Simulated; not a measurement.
Reactions of `C[SiH2][GeH3]`.

Gas-phase electronic energies from the program, PBE0-D4/def2-TZVP geometries. CCSD(T)/CBS is the MP2 limit (def2-TZVPP, def2-QZVPP) plus CCSD(T) − MP2 in def2-TZVPP, frozen cores. This one scheme is used for every species. Functionals use def2-TZVPP. B3LYP here is the variant with VWN-RPA as its local correlation; programs differ in this. For Ge, Se outer-core shells are correlated without core-valence functions, which leaves a few kJ/mol of doubt a bond. Scalar relativity is left out up to krypton. Each species was taken in one conformer, which may not be the lowest.

```json
{"reaction": "`C[SiH2][GeH3]` + `CO[SiH2]Cl` → `CCO[SiH2]Cl` + `[SiH3][GeH3]`", "B3LYP-D4 (eV)": "0.27", "r2SCAN-D4 (eV)": "0.28", "ωB97M-V (eV)": "0.27", "B2PLYP (eV)": "0.26", "CCSD(T)/CBS(def2) (eV)": "0.27"}
{"reaction": "`C[SiH2][GeH3]` + `[NH2][AlH2]` → `[AlH2][NH][SiH2][GeH3]` + CH₄", "B3LYP-D4 (eV)": "-0.61", "r2SCAN-D4 (eV)": "-0.58", "ωB97M-V (eV)": "-0.57", "B2PLYP (eV)": "-0.60", "CCSD(T)/CBS(def2) (eV)": "-0.60"}
{"reaction": "`C[SiH2][GeH3]` + `[SiH3][SiH2][GeH3]` → `[SiH3][SiH2][GeH2][SiH2][GeH3]` + CH₄", "B3LYP-D4 (eV)": "-0.45", "r2SCAN-D4 (eV)": "-0.43", "ωB97M-V (eV)": "-0.38", "B2PLYP (eV)": "-0.35", "CCSD(T)/CBS(def2) (eV)": "-0.44"}
{"reaction": "`C[SiH2][GeH3]` + `S[SiH2]Cl` → `C[SiH2]S[SiH2]Cl` + GeH₄", "B3LYP-D4 (eV)": "-0.50", "r2SCAN-D4 (eV)": "-0.51", "ωB97M-V (eV)": "-0.54", "B2PLYP (eV)": "-0.49", "CCSD(T)/CBS(def2) (eV)": "-0.52"}
{"reaction": "`C[SiH2][GeH3]` + `C1=CN1` → `[GeH3][N]1C=C1` + `C[SiH3]`", "B3LYP-D4 (eV)": "0.31", "r2SCAN-D4 (eV)": "0.36", "ωB97M-V (eV)": "0.33", "B2PLYP (eV)": "0.28", "CCSD(T)/CBS(def2) (eV)": "0.32"}
{"reaction": "`C[SiH2][GeH3]` + `O[SiH2]F` → `F[SiH2][O][GeH3]` + `C[SiH3]`", "B3LYP-D4 (eV)": "-0.23", "r2SCAN-D4 (eV)": "-0.17", "ωB97M-V (eV)": "-0.23", "B2PLYP (eV)": "-0.28", "CCSD(T)/CBS(def2) (eV)": "-0.21"}
{"reaction": "`C[SiH2][GeH3]` + dimethylamine → `C[N](C)[GeH3]` + `C[SiH3]`", "B3LYP-D4 (eV)": "0.21", "r2SCAN-D4 (eV)": "0.25", "ωB97M-V (eV)": "0.19", "B2PLYP (eV)": "0.18", "CCSD(T)/CBS(def2) (eV)": "0.18"}
{"reaction": "`C[SiH2][GeH3]` + `[SiH3]S` → `C[SiH2]S[SiH3]` + GeH₄", "B3LYP-D4 (eV)": "-0.53", "r2SCAN-D4 (eV)": "-0.54", "ωB97M-V (eV)": "-0.57", "B2PLYP (eV)": "-0.53", "CCSD(T)/CBS(def2) (eV)": "-0.54"}
{"reaction": "`C[SiH2][GeH3]` + `N=CCF` → `C[SiH2]C=N` + `F[CH2][GeH3]`", "B3LYP-D4 (eV)": "0.49", "r2SCAN-D4 (eV)": "0.56", "ωB97M-V (eV)": "0.48", "B2PLYP (eV)": "0.47", "CCSD(T)/CBS(def2) (eV)": "0.48"}
{"reaction": "`C[SiH2][GeH3]` + `C[SeH]` → `C[SiH2][Se]C` + GeH₄", "B3LYP-D4 (eV)": "-0.49", "r2SCAN-D4 (eV)": "-0.49", "ωB97M-V (eV)": "-0.51", "B2PLYP (eV)": "-0.49", "CCSD(T)/CBS(def2) (eV)": "-0.51"}
```

Largest T1 diagnostic: 0.013, for `[SiH3][SiH2][GeH2][SiH2][GeH3]`.

Wall-clock times of runs on species here (5 to 17 atoms): PBE0-D4/def2-TZVPP single point (26 runs), 0.25 to 7 s each on 2 to 4 threads, plus one NVIDIA H100 GPU for one of the runs; r2SCAN-D4/def2-TZVPP single point (26 runs), 0.6 to 9.5 s each on 2 to 4 threads, plus one NVIDIA H100 GPU for one of the runs; wB97M-V/def2-TZVPP single point (26 runs), 0.9 to 22 s each on 2 to 4 threads, plus one NVIDIA H100 GPU for one of the runs; PBE0-D4/def2-TZVP relaxation (26 runs), 0.85 to 99 s each on 2 to 4 threads, plus one NVIDIA H100 GPU for one of the runs; CCSD(T)/def2-QZVPP single point (3 runs), 4.8 to 77 s each on 2 threads; PBE0-D4/def2-TZVP vibrational analysis (24 runs), 1.7 s to 5.1 min each on 2 to 4 threads. They ran on various AMD EPYC, Arm Neoverse and Intel Xeon processors (where recorded). Some hosts and some GPUs were shared with other jobs. The program was a development build.
